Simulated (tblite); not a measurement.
CH₉NP₂Si (charge +1 and doublet state).
SMILES with atom numbers: `[CH3:1][NH+:2][SiH:3]([PH2:4])[PH2:5]` (hydrogens: H6, H7, H8 on C1; H9 on N2; H10 on Si3; H11, H12 on P4; H13, H14 on P5)

Structure optimised with GFN2-xTB, isolated species. This method treats the open shell by occupation alone, without spin polarisation.

Q: List the bond lengths, angles and torsions at this level.

A: 
| bond | length (bohr) | order |
| --- | --- | --- |
| C1–N2 | 2.722 | single |
| N2–Si3 | 3.224 | single |
| Si3–P4 | 4.332 | single |
| Si3–P5 | 4.375 | single |
| C1–H6, C1–H7, C1–H8 | 2.061 | single |
| N2–H9 | 1.909 | single |
| Si3–H10 | 2.758 | single |
| P4–H11 and 3 like bonds | 2.633 | single |

Bonds in one row agree within 0.02 bohr and their mean is given. Orders are formal, as drawn. A selection of angles:
| angle | degrees |
| --- | --- |
| N2–C1–H6 | 110.3 |
| H6–C1–H7 | 109.1 |
| H6–C1–H8 | 107.8 |
| C1–N2–Si3 | 127.6 |
| C1–N2–H9 | 112.0 |
| Si3–N2–H9 | 120.2 |
| N2–Si3–P4 | 104.5 |
| N2–Si3–P5 | 110.6 |
| N2–Si3–H10 | 105.4 |
| P4–Si3–P5 | 101.7 |
| P4–Si3–H10 | 125.7 |
| P5–Si3–H10 | 108.6 |
| Si3–P4–H11 | 95.2 |
| Si3–P4–H12 | 97.6 |
| H11–P4–H12 | 93.1 |
| Si3–P5–H13 | 100.7 |
| Si3–P5–H14 | 99.5 |

Torsions: C1–N2–Si3–P4 46° (synclinal). The mirror-image conformer, all signs reversed, is as good.

Si3 (silicon bonded to N, 2 P and H) has angles from 101.7° to 125.7°. N2 (nitrogen bonded to C, Si and H) is planar (angles 127.6°, 120.2° and 112.0°, sum 359.8°, 0.03 Å off the plane of its three neighbours). The P–Si distances run from 2.292 Å (Si3–P4, drawn single) to 2.315 Å (Si3–P5, drawn single), a spread of 0.023 Å. P4 (phosphorus bonded to Si and 2 H) is pyramidal (angles 97.6°, 95.2° and 93.1°, sum 286.0°, 0.83 Å off the plane of its three neighbours). Of the pairs four or more bonds apart, P4···H7 is among the closest relative to their van der Waals radii: 3.00 Å, 100 % of the sum of Bondi's values.

Point group: C1 (no symmetry element, even within 0.4 Å). Its GFN2-xTB frequencies are all real (lowest 52 cm⁻¹). Torsions: C1–N2–Si3–P4 46°, N2–Si3–P4–H 90° and -177°, N2–Si3–P5–H 73° and 169°.

All values are computed, not measured.

Wall-clock times with 14 atoms in the input: GFN2-xTB harmonic vibrations run, 1.6 s; GFN2-xTB geometry optimisation, 3 s. They ran on one thread of AMD EPYC. The times give a sense of scale, and aren't a controlled comparison. The hosts were shared with other jobs.
